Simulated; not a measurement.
Exchange energies: the exact (Fock) value of the Kohn-Sham orbitals and density-functional approximations, as 100 (|E| - |E exact|)/|E exact|, negative where the magnitude is too small. Species: Gd46+ [Ar]; N [He] 2s2 2p3; Rf3+ [Rn] 5f14 7s1; Rf4+ [Rn] 5f14. Method: non-relativistic Kohn-Sham, PBE, spin-polarised, spherical densities, point nucleus; computed with a radial shooting solver on a logarithmic mesh with Libxc functionals. Every spin shell is full or empty, so the densities are truly spherical. Functionals are evaluated on that one density, not self-consistently.

functional          Gd46+         N      Rf3+      Rf4+
exact (hartree)  -137.922  -6.57138  -527.299  -527.127
LDA                 -6.42    -10.54     -3.35     -3.36
B88                 +0.20     +0.03     +0.07     +0.07
revPBE              -0.05     +0.22     -0.24     -0.25
RPBE                +0.03     +0.47     -0.21     -0.22
PW91                +0.07     -0.25     +0.06     +0.05
PW86                +0.29     +0.81     -0.45     -0.46
OPTX                +0.75     +0.07     +2.22     +2.22
WC                  -1.08     -2.25     -0.54     -0.54
AM05                -5.69     -8.62     -3.20     -3.20
G96                 +0.47     +0.04     +0.50     +0.49
r2SCAN              -0.03     +0.04     -0.23     -0.23
MS2                 -0.16     +0.50     -0.66     -0.67
Tao-Mo              -0.41     +0.44     -0.81     -0.81

Time and hardware: 4 timed runs behind this needed 0.24 to 0.74 s of wall time each, on one thread (processor not recorded).
